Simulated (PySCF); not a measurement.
**Nuclear repulsion and electron count by hand**

System: AlBr3, charge +1, doublet, at a GFN2-xTB geometry (such geometries of metal compounds can be far from the true shape) (a state made from the parent by changing its charge; the spin is typed, not shown lowest). Level: PySCF with REVPBE/def2-SVP. Sums are taken with unrounded values, so a last digit can differ.

Coordinates (Å):

```
atom         x         y         z
----  --------  --------  --------
Al1    0.00000   0.00000   0.00000
Br2   -1.81563  -1.35122  -0.10545
Br3   -0.01559   2.00312  -1.05863
Br4    1.83122  -0.65190   1.16408
```

### Question
Work out the nuclear repulsion energy and the numbers of alpha and beta electrons.

### Answer
In atomic units each pair adds Z_i Z_j / r_ij, with r in bohr (1 bohr = 0.529177 Å).
| pair | r (Å) | r (bohr) | Z_i Z_j | term (Eh) |
|---|---|---|---|---|
| Al1-Br2 | 2.2657 | 4.2816 | 455 | 106.2695 |
| Al1-Br3 | 2.2657 | 4.2816 | 455 | 106.2695 |
| Al1-Br4 | 2.2657 | 4.2816 | 455 | 106.2695 |
| Br2-Br3 | 3.9243 | 7.4159 | 1225 | 165.1858 |
| Br2-Br4 | 3.9243 | 7.4159 | 1225 | 165.1858 |
| Br3-Br4 | 3.9243 | 7.4159 | 1225 | 165.1858 |
The sum is 814.3660 Eh; PySCF gives 814.3660 Eh. The atomic numbers add up to 118, so at charge +1 there are 117 electrons; multiplicity 2 means 1 unpaired, so 59 alpha and 58 beta.
